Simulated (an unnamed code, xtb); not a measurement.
One start relaxed at several levels (xtb for GFN2-xTB, else the unnamed code in def2-TZVP with def2 ECPs; the unnamed code runs restricted): [HfI3]+ (intended: SMILES [I][Hf+]([I])[I]), every atom displaced at random, sigma 0.10 A.

```xyz
4

Hf     0.0527     0.1258    -0.0686
I      1.5533    -2.2379     0.7651
I     -2.6745    -0.3590    -0.2253
I      1.0686     2.4711    -0.4712
```
Charge +1, spin multiplicity 1.

Bonds are judged by distance (1.2 times the sum of covalent radii, 1.32 for bridging hydrogen, 1.5 where pieces are held stiffly; atoms across a flat four-ring of two O, N, S or halogen bridges, and doubly bridged s-block atoms, are not joined).

| level | first stationary point | lowering from it (kcal/mol) | final structure | point group | Hf–I bonds (Å) | lowest mode (cm⁻¹) | rough cost (core-s, shared machine) |
|---|---|---|---|---|---|---|---|
| GFN2-xTB | very flat minimum (lowest mode 15 cm⁻¹; its symmetry is not resolved) | 0.0 | same bonds | D3h | 2.740 | 15 | - |
| PBE | minimum | 0.0 | same bonds | C3v | 2.630 | 48 | 200 |
| PBE0 | minimum | 0.0 | same bonds | C3v | 2.614 | 44 | 400 |

Spin–orbit coupling is left out, which matters for heavy atoms.
